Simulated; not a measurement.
Harmonic frequencies (cm⁻¹) at PBE0-D4/def2-TZVP from the program: 60, 71, 133, 177, 250, 274, 317, 360, 403, 459, 496, 513, 534, 579, 650, 684, 723, 849, 903, 928, 930, 1136, 1368, 1889, 2145, 2172, 2564, 2648, 3025, 3122.

(1) Which molecule is it?
A. `C#CC(C)F`
B. `BC1=[CH][AlH][CH2]1`
C. `[BH2][Ga]1[CH2][SiH2][AlH]1`
D. `CC1BB1F`

## Answers

(1) C.

Wall times of runs on species here: PBE0-D4/def2-TZVP vibrational analysis (4 runs), 3.2 to 4.5 min each. They ran on 2 to 4 threads of Arm Neoverse V1 or Arm Neoverse V2. Shared hosts; development build.
